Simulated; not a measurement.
Program: an electronic-structure code. Geometries: PBE0-D4/def2-TZVP. ΔE: electronic, gas phase. CCSD(T)/CBS is the MP2 limit (def2-TZVPP, def2-QZVPP) plus CCSD(T) − MP2 in def2-TZVPP, frozen cores. This one scheme is used for every species. DFT in def2-TZVPP. Scalar relativity is left out up to krypton. One conformer a species, not always the lowest.

Reaction (formal exchange of groups at a Zn–Al bond): `B[CH2][Zn][AlH][SiH3]` + CH₄ → `B[CH2][Zn][CH3]` + `[AlH2][SiH3]`

`B[CH2][Zn][AlH][SiH3]`:

Cartesian coordinates in Å:
```
B -0.526 -2.546 -1.878
C -0.211 -1.233 -2.517
Zn -0.502 -0.200 -0.792
Al -0.770 1.277 1.209
Si 1.109 2.052 2.603
H 0.331 -3.184 -1.323
H -1.659 -2.944 -1.811
H -0.933 -0.750 -3.180
H 0.822 -0.963 -2.752
H -2.212 1.788 1.665
H 2.438 1.578 2.122
H 1.160 3.544 2.644
H 0.954 1.580 4.011
```

CH₄:

Cartesian coordinates in Å:
```
C 0.000 0.000 0.000
H 0.595 0.864 -0.296
H -1.032 0.143 -0.320
H 0.033 -0.109 1.084
H 0.405 -0.897 -0.468
```

`B[CH2][Zn][CH3]`:

Cartesian coordinates in Å:
```
B -0.344 0.194 -2.036
C 0.164 -1.030 -1.341
Zn 0.110 -0.142 0.453
C 0.115 0.575 2.254
H 0.414 1.051 -2.407
H -1.525 0.397 -2.143
H -0.492 -1.891 -1.192
H 1.216 -1.315 -1.425
H -0.907 0.708 2.619
H 0.613 1.547 2.278
H 0.638 -0.093 2.942
```

`[AlH2][SiH3]`:

Cartesian coordinates in Å:
```
Al -1.004 0.933 0.325
Si 0.761 -0.677 -0.251
H -0.830 2.488 0.054
H -2.353 0.413 0.985
H 1.205 -1.425 0.962
H 0.253 -1.690 -1.221
H 1.967 -0.043 -0.853
```

(1) Is it downhill or uphill in electronic energy at CCSD(T)/CBS, and by how much? (Estimate.)

(2) What do these levels give: r2SCAN-D4, PBE0-D4, ωB97M-V, PBE, r2SCAN, HF/def2-TZVPP, CCSD/def2-TZVPP, HF/def2-QZVPP, MP2/def2-QZVPP, SCS-MP2/def2-QZVPP, HF/CBS(def2), CCSD/CBS(def2)? (Estimate.)

Largest T1 diagnostic among the species: 0.014.

Answers

(1) The program gave: Uphill: ΔE = +54.6 kJ/mol.

(2) Computed: r2SCAN-D4 57.8, PBE0-D4 63.0, ωB97M-V 53.5, PBE 62.7, r2SCAN 57.6, HF/def2-TZVPP 62.9, CCSD/def2-TZVPP 54.5, HF/def2-QZVPP 61.0, MP2/def2-QZVPP 45.3, SCS-MP2/def2-QZVPP 47.9, HF/CBS(def2) 60.8, CCSD/CBS(def2) 55.2 kJ/mol.

In def2-TZVPP, CCSD(T) changes the Hartree–Fock value by −9.0 kJ/mol (the triples alone add −0.6 kJ/mol) and MP2 changes it by −17.4 kJ/mol.

Wall times of runs on species here (5 to 13 atoms): PBE0-D4/def2-TZVPP single point (4 runs), 0.25 to 2.4 s each on 2 to 4 threads, plus one NVIDIA H100 GPU for one of the runs; B97M-V/def2-TZVPP single point (3 runs), 1 to 4.4 s each on 2 threads, plus one NVIDIA H100 GPU for one of the runs; wB97M-V/def2-TZVPP single point (4 runs), 0.9 to 9 s each on 2 to 4 threads, plus one NVIDIA H100 GPU for one of the runs; PBE0-D4/def2-TZVP vibrational analysis (3 runs), 1.7 to 73 s each on 2 threads, plus one NVIDIA H100 GPU for one of the runs. They ran on AMD EPYC 7R13 or Intel Xeon Platinum 8488C (where recorded). Some hosts and some GPUs were shared, and the program was a development build.
